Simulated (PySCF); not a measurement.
Steps of a relaxation of [Ta(NCO)4]+

[Ta(NCO)4]+ (singlet). PySCF 2.14.0, RKS BP86, Ta def2-SVP with ECP60, N def2-SVP, C def2-SVP, O def2-SVP; non-relativistic Hamiltonian with scalar-relativistic core potentials where named; density fitting; no spin-orbit coupling. Origin of the start: template. Columns: position (Å) and force (eV/Å). Energies are counted from the last step; some of the 5 steps are shown. Forces carry noise of the integration grid, about 0.01 to 0.03 eV/Å.

Run from Python with OMP_NUM_THREADS=4. Where DIIS fails, smearing, a level shift and second-order steps follow.
It took 37 s on 4 threads of Arm Neoverse V2, with other jobs on the host, from the converged density of the start.

```xyz
13
step 0  E = 0.506 eV
Ta    0.0000    0.0000    0.0000     0.00    0.00    0.00
N     1.1473    1.1473    1.1473    -2.67   -2.67   -2.67
C     1.8401    1.8401    1.8401     3.03    3.03    3.03
O     2.5272    2.5272    2.5272    -1.22   -1.22   -1.22
N    -1.1473   -1.1473    1.1473     2.67    2.67   -2.67
C    -1.8401   -1.8401    1.8401    -3.03   -3.03    3.03
O    -2.5272   -2.5272    2.5272     1.22    1.22   -1.22
N     1.1473   -1.1473   -1.1473    -2.67    2.67    2.67
C     1.8401   -1.8401   -1.8401     3.03   -3.03   -3.03
O     2.5272   -2.5272   -2.5272    -1.22    1.22    1.22
N    -1.1473    1.1473   -1.1473     2.67   -2.67    2.67
C    -1.8401    1.8401   -1.8401    -3.03    3.03   -3.03
O    -2.5272    2.5272   -2.5272     1.22   -1.22    1.22
```

```xyz
13
step 1  E = 0.161 eV
Ta    0.0000    0.0000    0.0000     0.00    0.00    0.00
N     1.1220    1.1220    1.1220     0.78    0.78    0.78
C     1.8504    1.8504    1.8504    -2.05   -2.05   -2.05
O     2.5131    2.5131    2.5131     1.01    1.01    1.01
N    -1.1220   -1.1220    1.1220    -0.78   -0.78    0.78
C    -1.8504   -1.8504    1.8504     2.05    2.05   -2.05
O    -2.5131   -2.5131    2.5131    -1.01   -1.01    1.01
N     1.1220   -1.1220   -1.1220     0.78   -0.78   -0.78
C     1.8504   -1.8504   -1.8504    -2.05    2.05    2.05
O     2.5131   -2.5131   -2.5131     1.01   -1.01   -1.01
N    -1.1220    1.1220   -1.1220    -0.78    0.78   -0.78
C    -1.8504    1.8504   -1.8504     2.05   -2.05    2.05
O    -2.5131    2.5131   -2.5131    -1.01    1.01   -1.01
```

```xyz
13
step 3  E = 0.006 eV
Ta    0.0000    0.0000    0.0000     0.00    0.00    0.00
N     1.1157    1.1157    1.1157    -0.28   -0.28   -0.28
C     1.8268    1.8268    1.8268     0.12    0.12    0.12
O     2.4982    2.4982    2.4982     0.13    0.13    0.13
N    -1.1157   -1.1157    1.1157     0.28    0.28   -0.28
C    -1.8268   -1.8268    1.8268    -0.12   -0.12    0.12
O    -2.4982   -2.4982    2.4982    -0.13   -0.13    0.13
N     1.1157   -1.1157   -1.1157    -0.28    0.28    0.28
C     1.8268   -1.8268   -1.8268     0.12   -0.12   -0.12
O     2.4982   -2.4982   -2.4982     0.13   -0.13   -0.13
N    -1.1157    1.1157   -1.1157     0.28   -0.28    0.28
C    -1.8268    1.8268   -1.8268    -0.12    0.12   -0.12
O    -2.4982    2.4982   -2.4982    -0.13    0.13   -0.13
```

Where does the relaxation end?

It converges at step 4 in Td:
```xyz
13
step 4  E = 0
Ta    0.0000    0.0000    0.0000
N     1.1146    1.1146    1.1146
C     1.8288    1.8288    1.8288
O     2.5012    2.5012    2.5012
N    -1.1146   -1.1146    1.1146
C    -1.8288   -1.8288    1.8288
O    -2.5012   -2.5012    2.5012
N     1.1146   -1.1146   -1.1146
C     1.8288   -1.8288   -1.8288
O     2.5012   -2.5012   -2.5012
N    -1.1146    1.1146   -1.1146
C    -1.8288    1.8288   -1.8288
O    -2.5012    2.5012   -2.5012
```

How did the contacts change?


```tsv
contact	start (Å)	end (Å)
Ta1–N2 (NCO)	1.987	1.931
Ta1–N5 (NCO)	1.987	1.931
Ta1–N8 (NCO)	1.987	1.931
Ta1–N11 (NCO)	1.987	1.931
```


No other spin state of this charge was computed.
